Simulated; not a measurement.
A set of 12 reactions (ligand exchange), with CCSD(T)/CBS values in kJ/mol:

```
                                                                                                 reaction      ΔE
                                                `BCC(F)Cl` + `C[Si](N)(O)F` → `BN[Si](C)(O)F` + `CC(F)Cl`  -136.1
                              `[SiH3][GaH][Cl]` + `[NH2][AlH][Cl]` → `[SiH3][NH][AlH][Cl]` + `[Cl][GaH2]`   -28.1
                                                            `OB(O)O` + `C[SiH2]O` → `C[SiH2]OB(O)O` + H₂O    -9.9
                                                          `C[SiH2]B(F)F` + `C=N` → `C=NB(F)F` + `C[SiH3]`   -83.5
                               `O[SiH](O)C[SiH2]Cl` + `[NH2][GeH3]` → `O[SiH](O)[NH][GeH3]` + `C[SiH2]Cl`   -63.9
                                        `B[CH](Cl)[GeH3]` + `N[SiH](O)F` → `O[SiH](F)[NH][GeH3]` + `BCCl`    -5.3
                                                           `CB[SiH](C)F` + `CNC` → `CBN(C)C` + `C[SiH2]F`  -180.4
`[SiH3][SiH2][GeH2][GeH2][SiH2][GeH3]` + `O[SiH2]S` → `O[SiH2]S[SiH2][SiH3]` + `[GeH3][SiH2][GeH2][GeH3]`   -25.5
           `C[O][Ga]([Br])[O][SiH3]` + `C=C[Si](N)(O)Cl` → `C=C[Si](N)(Cl)O[SiH3]` + `C[O][Ga]([OH])[Br]`    -9.7
                                     `O=CB[SiH3]` + `[OH][Ga]([F])[F]` → `[F][Ga]([F])[O][SiH3]` + `BC=O`  -105.9
                                                               `CB[SiH](C)F` + HBr → `C[SiH](F)Br` + `BC`  -131.7
                                  `F[SiH2]C[SiH](F)F` + `C=C[SiH2]S` → `C=C[SiH2]S[SiH](F)F` + `C[SiH2]F`   -56.3
```

Isolated molecules relaxed with PBE0-D4/def2-TZVP; ΔE leaves out vibrations. CCSD(T)/CBS adds triple-zeta CCSD(T) − MP2 to the extrapolated MP2 energy (def2 sets, frozen cores). This one scheme is used for every species. Functionals use def2-TZVPP. B3LYP here is the variant with VWN-RPA as its local correlation; programs differ in this. For Br, Ga, Ge outer-core shells are correlated without core-valence functions, which leaves a few kJ/mol of doubt a bond. Scalar relativity is left out up to krypton. One conformer a species, not always the lowest.

**Question.** Give the mean, mean absolute and largest difference (level minus CCSD(T)/CBS, kJ/mol) for: PBE-D4, r2SCAN-D4, ωB97X-V, B2PLYP, PBE, r2SCAN, B3LYP, HF/def2-TZVPP, SCS-MP2/def2-TZVPP, CCSD/def2-TZVPP, HF/def2-QZVPP, SCS-MP2/def2-QZVPP, HF/CBS(def2), MP2/CBS(def2). (Estimate.)

**Answer.** Computed: 
| level | mean | mean absolute | largest |
| --- | --- | --- | --- |
| PBE-D4 | 7.7 | 8.9 | 28.9 |
| r2SCAN-D4 | 1.1 | 3.7 | 10.1 |
| ωB97X-V | 0.7 | 2.7 | -7.4 |
| B2PLYP | -1.8 | 3.4 | -8.2 |
| PBE | 8.2 | 8.3 | 28.9 |
| r2SCAN | 1.2 | 3.8 | 10.0 |
| B3LYP | 0.2 | 4.8 | -9.7 |
| HF/def2-TZVPP | -9.3 | 13.8 | -31.7 |
| SCS-MP2/def2-TZVPP | -4.3 | 5.3 | -13.3 |
| CCSD/def2-TZVPP | -0.5 | 3.2 | -7.1 |
| HF/def2-QZVPP | -10.1 | 14.4 | -34.0 |
| SCS-MP2/def2-QZVPP | -4.8 | 5.2 | -13.5 |
| HF/CBS(def2) | -10.2 | 14.4 | -34.3 |
| MP2/CBS(def2) | -4.0 | 4.5 | -12.0 |

The largest T1 diagnostic in the set is 0.021, for `BC=O` (customary mark 0.02).

CCSD(T)/CBS is a level of theory with its own doubt, and the functionals carry their triple-zeta basis error, so these figures describe this set and don't rank the functionals.

Wall-clock times of runs on species here (2 to 20 atoms): PBE-D4/def2-TZVPP single point (46 runs), 0.25 to 7 s each on 2 to 6 threads, plus one NVIDIA H100 GPU for 10 of the runs; r2SCAN-D4/def2-TZVPP single point (46 runs), 0.45 to 13 s each on 2 to 6 threads, plus one NVIDIA H100 GPU for 10 of the runs; wB97X-V/def2-TZVPP single point (46 runs), 0.5 to 21 s each on 2 to 6 threads, plus one NVIDIA H100 GPU for 10 of the runs; CCSD(T)/def2-QZVPP single point (9 runs), 1.4 to 25 s each on 2 to 4 threads, plus one NVIDIA H100 GPU for 5 of the runs; CCSD(T)/def2-TZVPP single point (46 runs), 0.3 s to 16 min each on 2 to 6 threads, plus one NVIDIA H100 GPU for 17 of the runs; PBE0-D4/def2-TZVP vibrational analysis (31 runs), 0.8 s to 9.2 min each on 2 to 4 threads, plus one NVIDIA H100 GPU for 4 of the runs. They ran on various AMD EPYC, Arm Neoverse and Intel Xeon processors (where recorded). Some hosts and some GPUs were shared, and the program was a development build.
